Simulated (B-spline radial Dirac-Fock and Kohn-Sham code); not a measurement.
Dipole and non-dipole photoemission parameters of Lv 5d3/2

System: neutral livermorium, configuration 1s2 2s2 2p6 3s2 3p6 3d10 4s2 4p6 4d10 4f14 5s2 5p6 5d10 5f14 6s2 6p6 6d10 7s2 7p4 (predicted ground configuration); threshold 386.5 eV (orbital energy of the model). These are calculated numbers from an atomic code on a B-spline grid; the model is Dirac-Hartree-Slater photoionisation with a Latter tail; cross sections with all multipoles, angular parameters from the dipole term and its interference with E2.

Input file task.json (cfg lists n, l and occupation; rrms is the nuclear radius in fm):

```json
{"items": [{
  "Z": 116,
  "q": 0,
  "cfg": [[1, 0, 2], [2, 0, 2], [2, 1, 6], [3, 0, 2], [3, 1, 6], [3, 2, 10], [4, 0, 2], [4, 1, 6], [4, 2, 10], [4, 3, 14], [5, 0, 2], [5, 1, 6], [5, 2, 10], [5, 3, 14], [6, 0, 2], [6, 1, 6], [6, 2, 10], [7, 0, 2], [7, 1, 4]],
  "A": 293,
  "rrms": 6.1226,
  "do": "xps",
  "hv": [70.8, 79.0, 79.8, 103.0, 133.0, 143.0, 150, 200, 300, 504.0, 516.0, 738.0, 800, 1000, 1200.0, 1320.0, 1486.9, 1720.0, 1740.0, 2580.0, 2590.0, 2610.0, 2630.0, 3590.0, 4760.0, 6160.0, 7110.0, 9251.7, 15000]
}]}
```

Command: `python xray2_run.py task.json out`

```tsv
hν (eV)	σ (kb)	β	γ	δ
504	89.5	-0.448	-0.280	0.071
516	87.9	-0.564	-0.114	0.029
738	88.6	-0.849	-0.214	0.128
800	88.7	-0.714	-0.196	0.150
1000	83.8	-0.315	-0.010	0.147
1200	75.1	-0.022	0.141	0.112
1320	69.6	0.114	0.194	0.091
1486.9	62.3	0.267	0.232	0.065
1720	53.2	0.435	0.240	0.038
1740	52.5	0.448	0.239	0.036
2580	30.2	0.808	0.117	-0.001
2590	?	?	?	?
2610	29.7	0.817	0.112	-0.001
2630	29.3	0.823	0.108	-0.002
3590	17.3	1.030	-0.010	0.003
4760	10.0	1.178	-0.045	0.024
6160	5.80	1.283	0.018	0.050
7110	4.21	1.332	0.099	0.066
9251.7	2.26	1.403	0.336	0.097
15000	0.642	1.472	1.073	0.154
```

Q: Give the values at 2590 eV.

A: σ = 30.0 kb, β = 0.811, γ = 0.115, δ = -0.001.
